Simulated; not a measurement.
Program: an electronic-structure code. Geometries: PBE0-D4/def2-TZVP. ΔE: electronic, gas phase. CCSD(T)/CBS adds triple-zeta CCSD(T) − MP2 to the extrapolated MP2 energy (def2 sets, frozen cores). DFT in def2-TZVPP. One conformer a species, not always the lowest.

Consider the redistribution: `N[SiH](O)[SiH2]F` + `N[SiH](F)OCF` → `N[Si@H](F)O[Si@@H](N)O` + `FC[SiH2]F`.

CCSD(T)/CBS gives -192.7 kJ/mol.

(1) Another level gave -172.3 kJ/mol. Which?
A. MP2/def2-TZVPP
B. PBE0-D4/def2-TZVPP
C. r2SCAN/def2-TZVPP
D. CCSD/def2-TZVPP

Largest T1 diagnostic among the species: 0.012.

Results:

(1) B. PBE0-D4 -172.3, r2SCAN -183.1, MP2/def2-TZVPP -198.3, CCSD/def2-TZVPP -192.5 kJ/mol.

In def2-TZVPP, CCSD(T) changes the Hartree–Fock value by +12.2 kJ/mol (the triples alone add +3.2 kJ/mol) and MP2 changes it by +3.2 kJ/mol. From PBE to PBE0 (25 % exact exchange), in def2-TZVPP and without D4, ΔE moves by −11.5 kJ/mol.

CCSD(T)/CBS has its own doubt, a few kJ/mol and more with outer-core shells, so smaller differences from it don't rank the levels.

Wall-clock times of runs on species here: CCSD(T)/def2-TZVPP single point (4 runs), 22 s to 5.3 min each. They ran on 2 to 4 threads of various AMD EPYC, Arm Neoverse and Intel Xeon processors, plus one NVIDIA H100 GPU for one of the runs. Shared hosts and GPUs; development build.
